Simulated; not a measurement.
`F/C=[CH]/[GeH3]` + `BNC` → `B[N](C)[GeH3]` + `C=CF`  (ligand exchange at a Ge–C bond)

Computed with an electronic-structure code on PBE0-D4/def2-TZVP structures; ΔE is electronic, products minus reactants. CBS: MP2 limit from def2 TZ/QZ plus the TZ coupled-cluster correction, frozen cores. DFT in def2-TZVPP. B3LYP here is the variant with VWN-RPA as its local correlation; programs differ in this. For Ge outer-core shells are correlated without core-valence functions, which leaves a few kJ/mol of doubt a bond. Scalar relativity is left out up to krypton.

| level | ΔE (kcal/mol) | difference from CCSD(T)/CBS |
| --- | --- | --- |
| PBE0-D4 | 0.2 | 1.5 |
| B3LYP-D4 | -1.1 | 0.2 |
| PBE | 1.1 | 2.4 |
| r2SCAN | -0.1 | 1.2 |
| PBE0 | 0.8 | 2.1 |
| B3LYP | 0.1 | 1.4 |
| MP2/def2-TZVPP | -1.8 | -0.5 |
| HF/def2-QZVPP | -1.2 | 0.1 |
| MP2/CBS(def2) | -1.5 | -0.2 |
| CCSD/CBS(def2) | -1.2 | 0.1 |
| CCSD(T)/CBS | -1.3 | 0 |

Largest T1 diagnostic among the species: 0.013.

The D4 term adds −1.2 kcal/mol with B3LYP and −0.7 kcal/mol with PBE0; it sums over pairs of atoms, weighted by their polarisabilities, and B3LYP, whose exchange is more repulsive, gets the larger term.

CCSD(T)/CBS has its own doubt, a few kJ/mol and more with outer-core shells, so smaller differences from it don't rank the levels.

Wall times of runs on species here (6 to 12 atoms): PBE0-D4/def2-TZVPP single point (4 runs), 0.85 to 4.4 s each on 2 to 4 threads; PBE0-D4/def2-TZVP vibrational analysis (3 runs), 28 to 63 s each on 2 to 4 threads, plus one NVIDIA H100 GPU for one of the runs. They ran on AMD EPYC 7R13 or Arm Neoverse V2 (where recorded). Some hosts and some GPUs were shared with other jobs. The program was a development build.
